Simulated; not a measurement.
A set of 12 reactions (ligand exchange), with CCSD(T)/CBS values in kJ/mol:

```csv
reaction,ΔE
`B[Si](C)(O)F` + H–F → `B[Si](O)(F)F` + CH₄,-161.6
`O=[C]([SiH3])[AlH][OH]` + `[NH2][In]([NH2])[OH]` → `[NH2][In]([NH2])[O][SiH3]` + `O=[CH][AlH][OH]`,-129.5
`[F][AlH][NH]C[SiH3]` + H₂S → `[SiH3]C[NH][AlH][SH]` + H–F,72.2
`FC([SiH3])(Cl)Cl` + `[OH][AlH2]` → `[AlH2][O][SiH3]` + `FC(Cl)Cl`,-122.7
`[SiH3]O[SiH2][GaH2]` + `[NH2][AlH2]` → `[AlH2][NH][SiH2]O[SiH3]` + `[GaH3]`,-62.6
`C[SiH2][CH2][AlH][F]` + CH₃NH₂ → `C[NH][AlH][F]` + `C[SiH2]C`,-81.4
`B[Si](C)(O)F` + `[NH2][AlH][OH]` → `B[O][AlH][NH2]` + `C[SiH](O)F`,-175.4
`C#C[SiH](N)[GaH2]` + `[OH][AlH2]` → `[AlH2][O][GaH2]` + `C#C[SiH2]N`,-72.3
`C[O][Ga]([F])[Cl]` + NH₃ → `C[O][Ga]([NH2])[Cl]` + H–F,27.2
`CN(C)B(O)O` + `OB(O)O` → `OB(O)OB(O)O` + `CNC`,-18.8
`B[Si](C)(O)F` + `OC([SiH3])[SiH3]` → `BOC([SiH3])[SiH3]` + `C[SiH](O)F`,-184.8
`OC[SiH2]P` + H₂Se → `P[SiH2][SeH]` + CH₃OH,-81.1
```

Computed with an electronic-structure code on PBE0-D4/def2-TZVP structures; ΔE is electronic, products minus reactants. CCSD(T)/CBS adds triple-zeta CCSD(T) − MP2 to the extrapolated MP2 energy (def2 sets, frozen cores). This one scheme is used for every species. Functionals use def2-TZVPP. B3LYP here is the variant with VWN-RPA as its local correlation; programs differ in this. Elements past krypton have def2 core potentials. For Ga, In, Se outer-core shells are correlated without core-valence functions, which leaves a few kJ/mol of doubt a bond. Scalar relativity is left out up to krypton. One conformer a species, not always the lowest.

Give the mean, mean absolute and largest difference (level minus CCSD(T)/CBS, kJ/mol) for: r2SCAN-D4, PBE0-D4, ωB97X-V, B2PLYP, PBE, r2SCAN, B3LYP, HF/def2-TZVPP, SCS-MP2/def2-TZVPP, CCSD(T)/def2-TZVPP, MP2/def2-QZVPP, SCS-MP2/def2-QZVPP, MP2/CBS(def2), CCSD/CBS(def2). (Estimate.)

The calculation gave: 
```
             level   mean  mean absolute  largest
         r2SCAN-D4    1.6            4.4     14.0
           PBE0-D4    5.3            6.5     14.7
           ωB97X-V    1.2            3.4     12.5
            B2PLYP   -2.7            7.1     14.0
               PBE    9.0            9.2     25.9
            r2SCAN    1.5            4.7     15.2
             B3LYP   -0.9            7.8     17.6
     HF/def2-TZVPP  -13.5           20.1    -38.9
SCS-MP2/def2-TZVPP   -4.9            7.5    -14.8
CCSD(T)/def2-TZVPP   -0.6            2.9      6.9
    MP2/def2-QZVPP   -3.6            4.1     -8.0
SCS-MP2/def2-QZVPP   -4.9            6.9    -13.5
     MP2/CBS(def2)   -3.1            3.7     -6.7
    CCSD/CBS(def2)   -1.5            2.5     -6.1
```

The largest T1 diagnostic in the set is 0.016, for `O=[C]([SiH3])[AlH][OH]` (customary mark 0.02).

CCSD(T)/CBS is a level of theory with its own doubt, and the functionals carry their triple-zeta basis error, so these figures describe this set and don't rank the functionals.

Wall times of runs on species here (2 to 14 atoms): PBE0-D4/def2-TZVPP single point (42 runs), 0.15 to 11 s each on 2 to 4 threads; r2SCAN-D4/def2-TZVPP single point (42 runs), 0.45 to 16 s each on 2 to 4 threads; CCSD(T)/def2-QZVPP single point (11 runs), 0.75 to 87 s each on 2 threads, plus one NVIDIA H100 GPU for 2 of the runs; MP2/def2-QZVPP single point (31 runs), 4.2 to 57 s each on 2 to 4 threads, plus one NVIDIA H100 GPU for one of the runs; CCSD(T)/def2-TZVPP single point (42 runs), 0.25 s to 17 min each on 2 to 4 threads, plus one NVIDIA H100 GPU for 2 of the runs; PBE0-D4/def2-TZVP vibrational analysis (39 runs), 1.2 s to 7.2 min each on 2 to 4 threads. They ran on various AMD EPYC, Arm Neoverse and Intel Xeon processors (where recorded). Some hosts and some GPUs were shared with other jobs. The program was a development build.
